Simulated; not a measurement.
All-electron atom: Ta4+ in [Xe] 4f14 6d1 (not the ground configuration). Calculated with a radial shooting solver on a logarithmic mesh with Libxc functionals: Dirac Kohn-Sham, XLYP, spin-unpolarised, spherical densities, finite nucleus; open shells fill j = l - 1/2 first; Fermi nuclear charge, rms radius 5.3507 fm.

X-ray form factor f0, the Fourier transform of the density (f0(0) = 69):

sin(theta)/lambda (1/angstrom)  f0 (electrons)
0.05                                    68.255
0.1                                     66.381
0.15                                    63.953
0.2                                     61.205
0.25                                    58.176
0.3                                     54.966
0.4                                     48.614
0.5                                     42.973
0.6                                     38.184
0.8                                     30.623
1                                       25.040
1.25                                    20.254
1.5                                     17.254
2                                       13.672

Timing: the run behind this took 0.24 s (wall time) on one thread (processor not recorded).
